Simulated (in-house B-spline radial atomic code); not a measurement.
Successive ionisation energies of polonium; each step leads to the configuration of the next row (after the last: bare). NIST's values go from ground level to ground level; the uncertainty of those that are theory runs from under 0.1 % in few-electron ions to several per cent in heavy many-electron ones. Computed with a radial B-spline atomic code at the basis-set limit: non-relativistic Hartree-Fock, average of the configuration, point nuclei.

This level leaves out relativity, spin-orbit splitting included, which matters for heavy ions.

```csv
ion,configuration,ionisation energy (eV),tabulated value (eV),tabulated kind,computed minus tabulated (eV),highest orbital,largest mean radius (bohr)
Po64+,[Ar] 3d2,7059.9,7191,tabulated theory,-131,3d,0.17834
Po65+,[Ar] 3d1,7222.2,7350,tabulated theory,-128,3d,0.17757
Po66+,[Ne] 3s2 3p6,7649.2,7810,tabulated theory,-161,3p,0.17681
Po67+,[Ne] 3s2 3p5,7788.3,7950,tabulated theory,-162,3p,0.17624
Po68+,[Ne] 3s2 3p4,7928.2,8100,tabulated theory,-172,3p,0.17568
Po69+,[Ne] 3s2 3p3,8068.9,8240,tabulated theory,-171,3p,0.17513
Po70+,[Ne] 3s2 3p2,8210.5,9050,tabulated theory,-840,3p,0.17457
Po71+,[Ne] 3s2 3p1,8352.9,9220,tabulated theory,-867,3p,0.17402
Po72+,[Ne] 3s2,8622.5,9550,tabulated theory,-928,3s,0.17348
Po73+,[Ne] 3s1,8763.2,9710,tabulated theory,-947,3s,0.17287
Po74+,[He] 2s2 2p6,20378.2,20670,tabulated theory,-292,2p,0.074339
Po75+,[He] 2s2 2p5,20753.0,21050,tabulated theory,-297,2p,0.074068
Po76+,[He] 2s2 2p4,21130.6,21470,tabulated theory,-339,2p,0.0738
Po77+,[He] 2s2 2p3,21510.9,21860,tabulated theory,-349,2p,0.073533
Po78+,[He] 2s2 2p2,21894.1,24860,tabulated theory,-2966,2p,0.073268
Po79+,[He] 2s2 2p1,22280.0,25360,tabulated theory,-3080,2p,0.073005
Po80+,[He] 2s2,22759.7,25990,tabulated theory,-3230,2s,0.072743
Po81+,[He] 2s1,23097.8,26390.4,tabulated theory,-3293,2s,0.072501
Po82+,1s2,94576.2,105064.3,tabulated theory,-10488,1s,0.017937
Po83+,1s1,96001.8,106983.4,tabulated theory,-10982,1s,0.017857
```

Where is the largest jump?

From Po81+ to Po82+, by a factor of 4.09 (23098 to 94576 eV); the highest orbital goes from 2s to 1s.

Time and hardware: 20 timed runs behind this needed 0.01 to 0.08 s of wall time each (median 0.03 s), on one thread (processor not recorded).
